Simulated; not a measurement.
Input for Ga2(mu-F)2(F)4 (F6Ga2), SMILES [F][Ga]([F])[F].[F][Ga]([F])[F] (of the two monomers; the molecule is their bridged dimer), neutral, multiplicity 1, B3LYP-D3(BJ)/def2-SVP.

Input:
```yaml
crystal:
  periodic: [false, false, false]
  atoms:
    - {symbol: Ga, position_ang: [0.00000000, 1.49340209, 0.00000000]}
    - {symbol: Ga, position_ang: [-0.00000000, -1.49340209, -0.00000000]}
    - {symbol: F, position_ang: [-1.22376955, 0.00000000, -0.00000000]}
    - {symbol: F, position_ang: [0.01043332, 2.25142204, 1.53779008]}
    - {symbol: F, position_ang: [-0.01043332, 2.25142205, -1.53779008]}
    - {symbol: F, position_ang: [1.22376955, -0.00000000, 0.00000000]}
    - {symbol: F, position_ang: [-0.01043332, -2.25142205, 1.53779008]}
    - {symbol: F, position_ang: [0.01043332, -2.25142204, -1.53779008]}
basis:
  gaussian:
    orbitals: def2-SVP
hamiltonian:
  xc: b3lyp
  dispersion: d3bj
relax: {f_tol: 0.002, max_steps: 200}
```

It prints:

```
WARN dft: RAYON_NUM_THREADS=1 ignored (pool sized by the plan → 1); use --threads N
Functional definition: B3LYP
integrals: 0.13 GiB planned
1502 factors; integrals over basis functions are off by at most 2.0e-4 eV
mean field: 1.13 GiB planned
mean field evaluation 1: about -121030.8701 eV, gradient 8.3e1 eV
mean field evaluation 2: about -121005.6478 eV, gradient 1.6e2 eV
mean field evaluation 4: about -121041.3149 eV, gradient 5.3e0 eV
mean field evaluation 8: about -121041.3837 eV, gradient 1.6e-1 eV
mean field -121041.38369097 eV, -4448.1888058464 hartree, gradient 5.2e-5 eV, S^2 0.000000; 0 other end points of the search recorded, 0 dependent functions left out
the calculation of the forces begins
reference -121041.38397755 eV, -4448.1888163781 hartree; 58, 58 occupied and 90, 90 virtual orbitals, 1502 factors
relax step   1: F+E_penalty+E_count = -121041.65264079 eV  Δ(F+E_penalty+E_count) = +0.000e0 eV  max|allowed force component| = 8.635e-1 eV/Å  Δτ_max = 0.0000 Å  (27 SCF iters, accepted)
these checks for a lower state are left out or cut short: starts, cluster_reference, orbital_swaps, neighbouring_geometries, increment
integrals: 0.13 GiB planned
1502 factors; integrals over basis functions are off by at most 2.1e-4 eV
mean field: 1.13 GiB planned
mean field evaluation 16: about -121041.3729 eV, gradient 1.9e0 eV
mean field -121041.40242453 eV, -4448.1894942922 hartree, gradient 9.9e-6 eV, S^2 0.000000; 0 other end points of the search recorded, 0 dependent functions left out
the calculation of the forces begins
reference -121041.40271032 eV, -4448.1895047948 hartree; 58, 58 occupied and 90, 90 virtual orbitals, 1502 factors
relax step   2: F+E_penalty+E_count = -121041.67208963 eV  Δ(F+E_penalty+E_count) = -1.945e-2 eV  max|allowed force component| = 3.459e-1 eV/Å  Δτ_max = 0.0169 Å  (30 SCF iters, accepted)
these checks for a lower state are left out or cut short: starts, cluster_reference, orbital_swaps, neighbouring_geometries, increment
integrals: 0.13 GiB planned
1502 factors; integrals over basis functions are off by at most 2.2e-4 eV
mean field: 1.13 GiB planned
mean field -121041.40799444 eV, -4448.1896989825 hartree, gradient 1.0e-5 eV, S^2 0.000000; 0 other end points of the search recorded, 0 dependent functions left out
the calculation of the forces begins
reference -121041.40827997 eV, -4448.1897094757 hartree; 58, 58 occupied and 90, 90 virtual orbitals, 1502 factors
relax step   3: F+E_penalty+E_count = -121041.67742411 eV  Δ(F+E_penalty+E_count) = -5.334e-3 eV  max|allowed force component| = 2.309e-2 eV/Å  Δτ_max = 0.0083 Å  (31 SCF iters, accepted)
these checks for a lower state are left out or cut short: starts, cluster_reference, orbital_swaps, neighbouring_geometries, increment
integrals: 0.13 GiB planned
1502 factors; integrals over basis functions are off by at most 2.2e-4 eV
mean field: 1.13 GiB planned
mean field evaluation 32: about -121041.3837 eV, gradient 2.2e-1 eV
mean field -121041.40805016 eV, -4448.1897010301 hartree, gradient 7.5e-5 eV, S^2 0.000000; 0 other end points of the search recorded, 0 dependent functions left out
the calculation of the forces begins
reference -121041.40833568 eV, -4448.1897115231 hartree; 58, 58 occupied and 90, 90 virtual orbitals, 1502 factors
relax step   4: F+E_penalty+E_count = -121041.67750202 eV  Δ(F+E_penalty+E_count) = -7.791e-5 eV  max|allowed force component| = 7.586e-3 eV/Å  Δτ_max = 0.0016 Å  (22 SCF iters, accepted)
these checks for a lower state are left out or cut short: starts, cluster_reference, orbital_swaps, neighbouring_geometries, increment
integrals: 0.13 GiB planned
1502 factors; integrals over basis functions are off by at most 2.2e-4 eV
mean field: 1.13 GiB planned
mean field -121041.40823487 eV, -4448.1897078181 hartree, gradient 2.6e-5 eV, S^2 0.000000; 0 other end points of the search recorded, 0 dependent functions left out
the calculation of the forces begins
reference -121041.40852044 eV, -4448.1897183127 hartree; 58, 58 occupied and 90, 90 virtual orbitals, 1502 factors
relax step   5: F+E_penalty+E_count = -121041.67756490 eV  Δ(F+E_penalty+E_count) = -6.288e-5 eV  max|allowed force component| = 7.473e-4 eV/Å  Δτ_max = 0.0041 Å  (24 SCF iters, accepted)
integrals: 0.13 GiB planned
1502 factors; integrals over basis functions are off by at most 2.2e-4 eV
mean field: 1.13 GiB planned
mean field -121041.40823487 eV, -4448.1897078181 hartree, gradient 2.6e-5 eV, S^2 0.000000; 1 other end points of the search recorded, 0 dependent functions left out
the calculation of the forces begins
reference -121041.40852044 eV, -4448.1897183127 hartree; 58, 58 occupied and 90, 90 virtual orbitals, 1502 factors
Total energy: -121041.67785047 eV, -4448.1996160089 hartree
Atom 0 at     0.000000     1.474048     0.000000 Å, force     0.000000     0.000115    -0.000000 eV/Å
Atom 1 at     0.000000    -1.474048    -0.000000 Å, force    -0.000000    -0.000115     0.000000 eV/Å
Atom 2 at    -1.224618    -0.000000     0.000000 Å, force    -0.000249     0.000000     0.000000 eV/Å
Atom 3 at     0.000220     2.248916     1.548058 Å, force    -0.000097     0.000747     0.000101 eV/Å
Atom 4 at    -0.000220     2.248916    -1.548058 Å, force     0.000097     0.000747    -0.000101 eV/Å
Atom 5 at     1.224618    -0.000000    -0.000000 Å, force     0.000249     0.000000     0.000000 eV/Å
Atom 6 at    -0.000220    -2.248916     1.548058 Å, force     0.000097    -0.000747     0.000101 eV/Å
Atom 7 at     0.000220    -2.248916    -1.548058 Å, force    -0.000097    -0.000747    -0.000101 eV/Å
Dipole moment:    -0.000000     0.000000    -0.000000 e Å
```

The calculation finished and met its thresholds.
